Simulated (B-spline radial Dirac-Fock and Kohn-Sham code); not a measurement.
Calculated with an atomic code on a B-spline grid, using Dirac-Fock (average of configuration) total-energy differences with a finite nucleus, the Breit interaction including its frequency dependence, and self-energy and vacuum-polarisation corrections. Electron correlation is not included.

**Question.** An atom or ion in its tabulated ground configuration has these computed binding energies (the last is its least bound level). Which is it?

| level | binding energy (eV) |
| --- | --- |
| L2 | 31863.7 |
| L3 | 24387.9 |
| M1 | 9444.1 |
| N1 | 3312.9 |
| N4 | 2240.0 |
| N5 | 2151.7 |
| O4,5 | 1033.8 |

**Answer.** Db³²⁺: Z = 105 with 73 electrons, [Xe] 4f14 5d5.

**Question.** Identify the element and charge state from the binding energies below (tabulated ground configuration; the least bound level is included).

```
level  binding energy (eV)
   L2              11199.2
   L3              10164.0
   M3               3142.5
   N1               1537.9
   N2               1437.5
   N3               1371.5
 N4,5               1215.7
```

**Answer.** Yb³¹⁺: Z = 70 with 39 electrons, [Kr] 4d3.
